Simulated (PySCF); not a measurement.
Isomers of C4H10O2SSi.

All values: PBE0/pcSseg-1 (PySCF) at GFN2-xTB geometries, gas phase, one conformer each.

Task: Rank by LUMO energy, lowest first.
A. `[CH3:1][S:2][Si@H:3]([OH:4])[CH2:5][CH2:6][CH:7]=[O:8]` with C1–S2–Si3–O4 -45°, S2–Si3–O4–H -176°, S2–Si3–C5–C6 -145°, Si3–C5–C6–C7 -50°, C5–C6–C7–O8 13°
B. `[CH3:1][C@@H:2]([C:3](=[O:4])[SiH3:5])[S@@:6]([CH3:7])=[O:8]` with C1–C2–C3–O4 -154°, C1–C2–S6–C7 172°
C. `[OH:1][CH2:2][C@@H:3]1[CH2:4][S:5][C@@H:6]1[O:7][SiH3:8]` with H–O1–C2–C3 59°, O1–C2–C3–C4 46°, S5–C6–O7–Si8 65°, C2–C3–C4–S5 -134°, C3–C4–S5–C6 11°, C4–S5–C6–O7 107°, C2–C3–C6–S5 134°
D. `[CH3:1][S:2](=[O:3])(=[O:4])[C@@H:5]1[CH2:6][CH2:7][SiH2:8]1` with C1–S2–C5–C6 -77°, S2–C5–C6–C7 -96°, C5–C6–C7–Si8 -10°, C6–C7–Si8–C5 8°, S2–C5–Si8–C7 103°

Result: B (-1.71 eV), A (-1.27 eV), C (-0.24 eV), D (0.01 eV).

Task: Rank by the highest Hirshfeld charge on any atom, lowest value first.
A. `[CH3:1][S:2](=[O:3])(=[O:4])[C@@H:5]1[CH2:6][CH2:7][SiH2:8]1` with C1–S2–C5–C6 -77°, S2–C5–C6–C7 -96°, C5–C6–C7–Si8 -10°, C6–C7–Si8–C5 8°, S2–C5–Si8–C7 103°
B. `[OH:1][CH2:2][C@@H:3]1[CH2:4][S:5][C@@H:6]1[O:7][SiH3:8]` with H–O1–C2–C3 59°, O1–C2–C3–C4 46°, S5–C6–O7–Si8 65°, C2–C3–C4–S5 -134°, C3–C4–S5–C6 11°, C4–S5–C6–O7 107°, C2–C3–C6–S5 134°
C. `[CH3:1][C@@H:2]([C:3](=[O:4])[SiH3:5])[S@@:6]([CH3:7])=[O:8]` with C1–C2–C3–O4 -154°, C1–C2–S6–C7 172°
D. `[CH3:1][S:2][Si@H:3]([OH:4])[CH2:5][CH2:6][CH:7]=[O:8]` with C1–S2–Si3–O4 -45°, S2–Si3–O4–H -176°, S2–Si3–C5–C6 -145°, Si3–C5–C6–C7 -50°, C5–C6–C7–O8 13°

Result: C (+0.351 e), D (+0.361 e), B (+0.387 e), A (+0.509 e).

Task: Rank by HOMO energy, lowest first.
A. `[CH3:1][C@@H:2]([C:3](=[O:4])[SiH3:5])[S@@:6]([CH3:7])=[O:8]` with C1–C2–C3–O4 -154°, C1–C2–S6–C7 172°
B. `[CH3:1][S:2][Si@H:3]([OH:4])[CH2:5][CH2:6][CH:7]=[O:8]` with C1–S2–Si3–O4 -45°, S2–Si3–O4–H -176°, S2–Si3–C5–C6 -145°, Si3–C5–C6–C7 -50°, C5–C6–C7–O8 13°
C. `[CH3:1][S:2](=[O:3])(=[O:4])[C@@H:5]1[CH2:6][CH2:7][SiH2:8]1` with C1–S2–C5–C6 -77°, S2–C5–C6–C7 -96°, C5–C6–C7–Si8 -10°, C6–C7–Si8–C5 8°, S2–C5–Si8–C7 103°
D. `[CH3:1][CH2:2][Si@H:3]([O:4][CH:5]=[O:6])[S:7][CH3:8]` with C1–C2–Si3–O4 177°, C2–Si3–O4–C5 177°, Si3–O4–C5–O6 0°, C2–Si3–S7–C8 -168°

Result: C (-8.02 eV), D (-7.08 eV), A (-6.66 eV), B (-6.40 eV).

All values together:

```csv
SMILES,μ (D),HOMO (eV),LUMO (eV),lowest IAO charge (e),highest IAO charge (e),lowest Hirshfeld charge (e),highest Hirshfeld charge (e)
CS(=O)(=O)[C@@H]1CC[SiH2]1,4.19,-8.02,0.01,-0.908 (O),+1.994 (S),-0.332 (O),+0.509 (S)
CS[Si@H](O)CCC=O,3.78,-6.40,-1.27,-0.795 (O),+1.063 (Si),-0.303 (O),+0.361 (Si)
C[C@@H](C(=O)[SiH3])[S@@](C)=O,2.75,-6.66,-1.71,-0.906 (O),+1.086 (S),-0.342 (O),+0.351 (S)
OC[C@@H]1CS[C@@H]1O[SiH3],1.93,-6.69,-0.24,-0.620 (O),+0.855 (Si),-0.231 (O),+0.387 (Si)
CC[Si@H](OC=O)SC,1.54,-7.08,-0.22,-0.572 (O),+1.005 (Si),-0.235 (O),+0.393 (Si)
```

Conformers: `[CH3:1][S:2](=[O:3])(=[O:4])[C@@H:5]1[CH2:6][CH2:7][SiH2:8]1` with C1–S2–C5–C6 -77°, S2–C5–C6–C7 -96°, C5–C6–C7–Si8 -10°, C6–C7–Si8–C5 8°, S2–C5–Si8–C7 103°; `[CH3:1][S:2][Si@H:3]([OH:4])[CH2:5][CH2:6][CH:7]=[O:8]` with C1–S2–Si3–O4 -45°, S2–Si3–O4–H -176°, S2–Si3–C5–C6 -145°, Si3–C5–C6–C7 -50°, C5–C6–C7–O8 13°; `[CH3:1][C@@H:2]([C:3](=[O:4])[SiH3:5])[S@@:6]([CH3:7])=[O:8]` with C1–C2–C3–O4 -154°, C1–C2–S6–C7 172°; `[OH:1][CH2:2][C@@H:3]1[CH2:4][S:5][C@@H:6]1[O:7][SiH3:8]` with H–O1–C2–C3 59°, O1–C2–C3–C4 46°, S5–C6–O7–Si8 65°, C2–C3–C4–S5 -134°, C3–C4–S5–C6 11°, C4–S5–C6–O7 107°, C2–C3–C6–S5 134°; `[CH3:1][CH2:2][Si@H:3]([O:4][CH:5]=[O:6])[S:7][CH3:8]` with C1–C2–Si3–O4 177°, C2–Si3–O4–C5 177°, Si3–O4–C5–O6 0°, C2–Si3–S7–C8 -168°.

Time and hardware: 5 timed runs behind this (PBE0/pcSseg-1 NMR shielding; inputs of 18 atoms) needed 27 to 80 s of wall time each (median 39 s), on one thread of various Arm Neoverse processors. The hosts were shared, so the times are rough.
